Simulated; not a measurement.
Reaction (formal hydrolysis of a Ga–N bond): `N=[CH][GaH][NH2]` + H₂O → `N=[CH][GaH][OH]` + NH₃

Computed with an electronic-structure code on PBE0-D4/def2-TZVP structures; ΔE is electronic, products minus reactants. CCSD(T)/CBS is the MP2 limit (def2-TZVPP, def2-QZVPP) plus CCSD(T) − MP2 in def2-TZVPP, frozen cores. This one scheme is used for every species. DFT in def2-TZVPP. HSE06 is defined as in plane-wave codes. For Ga outer-core shells are correlated without core-valence functions, which leaves a few kJ/mol of doubt a bond. Scalar relativity is left out up to krypton. One conformer a species, not always the lowest.

(1) Is it downhill or uphill in electronic energy at CCSD(T)/CBS, and by how much? (Estimate.)

(2) What do these levels give: PBE-D4, BHLYP-D4, revPBE, HSE06, BHLYP, SCS-MP2/def2-TZVPP? (Estimate.)

Largest T1 diagnostic among the species: 0.015.

Answers

(1) Computed: Downhill: ΔE = -8.0 kJ/mol.

(2) The program gave: PBE-D4 -15.7, BHLYP-D4 -13.1, revPBE -20.1, HSE06 -13.6, BHLYP -15.6, SCS-MP2/def2-TZVPP -14.2 kJ/mol.

From r2SCAN to r2SCAN0 (25 % exact exchange), in def2-TZVPP and without D4, ΔE moves by +3.6 kJ/mol. In def2-TZVPP, CCSD(T) changes the Hartree–Fock value by +4.0 kJ/mol (the triples alone add −0.5 kJ/mol) and MP2 changes it by +4.9 kJ/mol. At CCSD(T), def2-SVP lies −3.8 kJ/mol from the extrapolated value and def2-TZVPP −4.8 kJ/mol.

Wall times of runs on species here (3 to 9 atoms): PBE-D4/def2-TZVPP single point (4 runs), 0.25 to 3 s each on 2 threads; PBE0-D4/def2-TZVP vibrational analysis (4 runs), 0.8 s to 2.2 min each on 2 threads, plus one NVIDIA H100 GPU for one of the runs. They ran on AMD EPYC 7R13 or Arm Neoverse V1 (where recorded). Some hosts and some GPUs were shared, so the times are rough. The program was a development build.
